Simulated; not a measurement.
Reactions of `C=C[CH2][GeH3]`.

Gas-phase electronic energies from the program, PBE0-D4/def2-TZVP geometries. CCSD(T)/CBS is the MP2 limit (def2-TZVPP, def2-QZVPP) plus CCSD(T) − MP2 in def2-TZVPP, frozen cores. This one scheme is used for every species. Double bonds are as drawn, so ΔE can hold a change between cis and trans. Functionals use def2-TZVPP. For Ge, Se outer-core shells are correlated without core-valence functions, which leaves a few kJ/mol of doubt a bond. Scalar relativity is left out up to krypton. One conformer a species, not always the lowest.

| reaction | CCSD(T)/CBS(def2) (kJ/mol) |
| --- | --- |
| `C=C[CH2][GeH3]` + `O=C[SeH]` → `O=C[Se][GeH3]` + `C=CC` | ? |
| `C=C[CH2][GeH3]` + NH₃ → `N[CH2][GeH3]` + `C=C` | 64 |
| `C=C[CH2][GeH3]` + `CNC` → `C[N](C)[GeH3]` + `C=CC` | -12 |
| `C=C[CH2][GeH3]` + `F/C=C/F` → `C=C/C(F)=C\F` + `[CH3][GeH3]` | -36 |
| `C=C[CH2][GeH3]` → `C[CH]1[CH2][GeH2]1` | 41 |
| `C=C[CH2][GeH3]` → `C=CC` + `[GeH2]` | ? |
| `C=C[CH2][GeH3]` → `[CH3][GeH]1[CH2][CH2]1` | 16 |

Question: Fill in the missing values. (Best estimate.)

Answer: The calculation gave: `C=C[CH2][GeH3]` + `O=C[SeH]` → `O=C[Se][GeH3]` + `C=CC`: -80.7 kJ/mol; `C=C[CH2][GeH3]` → `C=CC` + `[GeH2]`: +157.2 kJ/mol.

Largest T1 diagnostic: 0.015, for `O=C[SeH]`.

Wall times of runs on species here (3 to 13 atoms): PBE0-D4/def2-TZVPP single point (15 runs), 0.46 to 3.6 s each; PBE0-D4/def2-TZVP vibrational analysis (12 runs), 3 s to 3.4 min each. They ran on 2 to 4 threads of various AMD EPYC, Arm Neoverse and Intel Xeon processors (where recorded). Some hosts were shared with other jobs. The program was a development build.
